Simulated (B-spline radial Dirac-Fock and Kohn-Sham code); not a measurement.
**Atomic oganesson: differential elastic cross section for electrons at 200 keV**

These are calculated numbers from a radial B-spline solver; the model is relativistic (Dirac) partial waves in the static field of the Dirac-Fock atom with Furness-McCarthy exchange, without polarisation or absorption potentials.

```tsv
θ (°)	dσ/dΩ (a₀²/sr)	Sherman function
0	1710	0.000
1	193	0.000
2	32.3	0.000
3	9.56	0.000
5	1.88	0.000
7	0.627	0.000
10	0.191	0.000
15	0.0487	-0.004
20	0.0173	-0.005
25	0.00755	0.000
30	0.00374	0.019
40	0.00122	0.099
50	0.000563	0.185
60	0.000352	0.172
70	0.000268	0.048
80	0.000223	-0.131
90	0.000192	-0.320
100	0.000167	-0.496
110	0.000147	-0.643
120	0.000130	-0.748
130	0.000116	-0.795
140	0.000104	-0.772
150	9.59e-05	-0.673
160	8.99e-05	-0.500
170	8.64e-05	-0.267
180	8.52e-05	0.000
```

The total elastic cross section is 0.938 a₀², the first transport cross section 0.00377 a₀² and the second, weighted with (3/2) sin²θ, 0.00766 a₀². The mean deflection is ⟨1 − cos θ⟩ = 0.00401, and 0.089 % of the collisions scatter beyond 90°.
